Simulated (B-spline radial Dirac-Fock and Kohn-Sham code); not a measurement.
The Lu-like isoelectronic sequence (71 electrons), Z = 80 to 90

Level of theory: Dirac-Fock ΔSCF + Breit + QED; a radial B-spline solver. Binding energies in eV, tabulated ground configurations ([Xe] 4f14 5d3 throughout). Electron correlation is not included.

```tsv
ion	3p1/2	3d5/2	5s	5p1/2	outermost level	NIST ionisation energy
Hg⁹⁺	3450.5	2462.2	280.7	235.0	150.9 (5d)	153 ± 2.2
Tl¹⁰⁺	3607.0	2576.2	312.8	265.1	174.9 (5d)	177 ± 2.4
Pb¹¹⁺	3768.4	2693.6	346.4	296.6	200.1 (5d)	203 ± 2.5
Bi¹²⁺	3934.9	2814.1	381.5	329.5	226.6 (5d)	229 ± 3
Po¹³⁺	4106.6	2937.8	418.1	363.9	254.3 (5d)	257 ± 3
At¹⁴⁺	4283.5	3064.6	456.1	399.7	283.3 (5d)	287 ± 3
Rn¹⁵⁺	?	?	?	?	?	?
Fr¹⁶⁺	4653.2	3327.6	536.6	475.8	344.9 (5d)	349 ± 3
Ra¹⁷⁺	4846.1	3463.8	579.0	516.0	377.5 (5d)	382 ± 3
Ac¹⁸⁺	5044.6	3603.0	623.0	557.7	411.3 (5d)	416 ± 3
Th¹⁹⁺	5248.7	3745.3	668.4	600.8	446.2 (5d)	451 ± 4
```

**Question.** Fill in the row of Rn¹⁵⁺.

**Answer.** 3p1/2 4465.6, 3d5/2 3194.6, 5s 495.6, 5p1/2 437.0, outermost 313.5 (5d), NIST 317 ± 3 eV.

NIST's values are for the lowest levels; a dash marks a value that is missing or belongs to another shell. Their kind here: theoretical. Where a p, d or f shell is open in either ion the computed value averages over both j values and all terms, while the table refers to the lowest levels; that difference holds spin-orbit splitting (largest in heavy or highly charged ions), term energies where several electrons share open shells, and correlation, and it can reach 10 % or more.
